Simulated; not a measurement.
Pt, 78 electrons, occupied as [Xe] 4f14 5d7 6s1 6p2 (not the ground configuration). Calculated with a radial shooting solver on a logarithmic mesh with Libxc functionals: scalar-relativistic Kohn-Sham, BLYP, spin-unpolarised, spherical densities, finite nucleus; Fermi nuclear charge, rms radius 5.427 fm.

Unscreened Slater integrals over Kohn-Sham orbitals (hartree).

\begin{tabular}{lr}
integral & value \\ \hline
F0(6p,6p) & 0.23959 \\
F2(6p,6p) & 0.12529 \\
F0(6p,6s) & 0.27706 \\
G1(6p,6s) & 0.15742 \\
F0(6p,5d) & 0.30309 \\
F2(6p,5d) & 0.088357 \\
G1(6p,5d) & 0.040963 \\
G3(6p,5d) & 0.031771 \\
F0(6p,5p) & 0.31195 \\
F2(6p,5p) & 0.059486 \\
G0(6p,5p) & 0.0095903 \\
G2(6p,5p) & 0.012792 \\
F0(6s,6s) & 0.34517 \\
F0(6s,5d) & 0.40896 \\
G2(6s,5d) & 0.098328 \\
F0(6s,5p) & 0.43123 \\
G1(6s,5p) & 0.031295 \\
F0(5d,5d) & 0.58471 \\
F2(5d,5d) & 0.30095 \\
F4(5d,5d) & 0.19850 \\
F0(5d,5p) & 0.67304 \\
F2(5d,5p) & 0.32925 \\
G1(5d,5p) & 0.39351 \\
G3(5d,5p) & 0.24323 \\
F0(5p,5p) & 0.82231 \\
F2(5p,5p) & 0.44328 \\
\end{tabular}

Derived for the open shells (J is the average intra-shell exchange parameter used in DFT+U). 5d: Racah B = F2/49 - 5 F4/441 = 0.003891 hartree, C = 35 F4/441 = 0.01575 hartree, C/B = 4.05, F4/F2 = 0.660, J = (F2 + F4)/14 = 0.03568 hartree. 6p: J = F2/5 = 0.02506 hartree.

Cost: the run behind this needed 0.15 s of wall time on one thread (processor not recorded).
